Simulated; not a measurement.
The numbers below are computed, except where a source is named.
The astatine ion At54+, configuration [Ar] 3d10 4s2 7d1 (not the ground configuration).

Level of theory: scalar-relativistic Kohn-Sham, LDA (Slater exchange, Perdew-Wang correlation), spin-polarised, spherical densities, finite nucleus; open shells are filled with parallel spins first (spin-orbit coupling, left out, can overturn this in heavy ions); Fermi nuclear charge, rms radius 5.5391 fm (a radial shooting solver on a logarithmic mesh with Libxc functionals).

Energy parts (hartree):
total: -20482.7776
kinetic: 23679.5138
electron-nucleus: -47391.3322
Hartree: 3505.9263
exchange-correlation: -276.8856

Orbitals (lengths in bohr, moments of r in powers of bohr):
| orbital | occ. | eigenvalue (hartree) | <1/r> | <r^2> | <r> |
|---|---|---|---|---|---|
| 1s up | 1 | -3635.777 | 107.1 | 0.0003256 | 0.01530 |
| 1s down | 1 | -3635.776 | 107.1 | 0.0003256 | 0.01530 |
| 2s up | 1 | -751.9514 | 25.25 | 0.004896 | 0.06423 |
| 2s down | 1 | -751.9425 | 25.25 | 0.004896 | 0.06423 |
| 2p up | 3 | -657.2642 | 21.90 | 0.004214 | 0.05869 |
| 2p down | 3 | -657.2564 | 21.90 | 0.004214 | 0.05869 |
| 3s up | 1 | -263.5288 | 9.532 | 0.03037 | 0.1630 |
| 3s down | 1 | -263.5222 | 9.532 | 0.03037 | 0.1630 |
| 3p up | 3 | -236.4008 | 8.580 | 0.03132 | 0.1645 |
| 3p down | 3 | -236.3940 | 8.580 | 0.03132 | 0.1645 |
| 3d up | 5 | -211.0926 | 8.030 | 0.02553 | 0.1482 |
| 3d down | 5 | -211.0849 | 8.030 | 0.02553 | 0.1482 |
| 4s up | 1 | -129.8245 | 4.721 | 0.1159 | 0.3209 |
| 4s down | 1 | -129.8008 | 4.722 | 0.1158 | 0.3209 |
| 7d up | 1 | -33.14637 | 1.226 | 1.571 | 1.183 |
| 7d down | 0 | -32.90214 | 1.223 | 1.577 | 1.185 |

The highest occupied level is 7d up at -901.96 eV. Spin moment in Bohr magnetons: 1. The electron density at the nucleus is 3.8e+06 e/bohr^3 (large components only). The spin density at the nucleus is -14.333 e/bohr^3 (1s -0.759, 2s -1.782, 3s -2.232, 4s -9.559).

The calculation behind this took 0.19 s of wall time on one thread (processor not recorded).
